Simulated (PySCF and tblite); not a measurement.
Values are calculated unless marked as measured or tabulated.
Barrier and rate of a rearrangement

System: C4H5N3Si, numbered as in [CH:1]#[C:2][c:3]1[n:4][nH:5][n:6][c:7]1[SiH3:8].

Motion: shift of H on N5 from N5 to N4. Geometries: B3LYP-D3(BJ)/def2-SVP; energies: PBE0/pcSseg-1 + D3(BJ); zero-point and thermal terms from GFN2-xTB harmonic modes (soft modes blended into free rotors). Rate constants are transition-state-theory values, counting equivalent paths, without tunnelling. Run with tblite and PySCF.

```tsv
point	symmetry	E(GFN2) kcal/mol	E(DFT) kcal/mol	ZPE change kcal/mol	lowest mode cm⁻¹	dipole D
start	Cs	0.0	0.0	0.00	40	0.25
saddle	C1	48.8	55.6	-4.38	1591i	3.00
end	Cs	1.7	3.8	-0.23	22	4.21
```

| Property | Result |
| --- | --- |
| Electronic barrier | 55.6 kcal/mol |
| Barrier with zero-point energy | 51.2 kcal/mol |
| ΔH‡ (298 K) | 51.2 kcal/mol |
| ΔS‡ (298 K, symmetry apart) | 0.7 cal/(mol K) |
| Paths | 2 equivalent paths |
| End point | a different minimum |
| Cost | 4.5 min on 1 thread of Arm Neoverse V1, shared host (rough), peak memory 0.78 GiB, launched as `OMP_NUM_THREADS=1 python ens_run.py task.json out` |

```json
{"T/K": "400", "ΔG‡ kcal/mol": "51.0", "k s⁻¹": "2.4×10⁻¹⁵", "ΔG kcal/mol": "3.3", "k back s⁻¹": "1.6×10⁻¹³"}
{"T/K": "500", "ΔG‡ kcal/mol": "50.9", "k s⁻¹": "1.2×10⁻⁹", "ΔG kcal/mol": "3.3", "k back s⁻¹": "3.1×10⁻⁸"}
```

ΔG and ΔG‡ leave out symmetry numbers and mirror images; rates count paths: 2 out, 2 back.

Tunnelling of the moving H, left out here, will speed the real process. In real samples such hydrogens mostly exchange between molecules or through solvent, far faster than by this path.
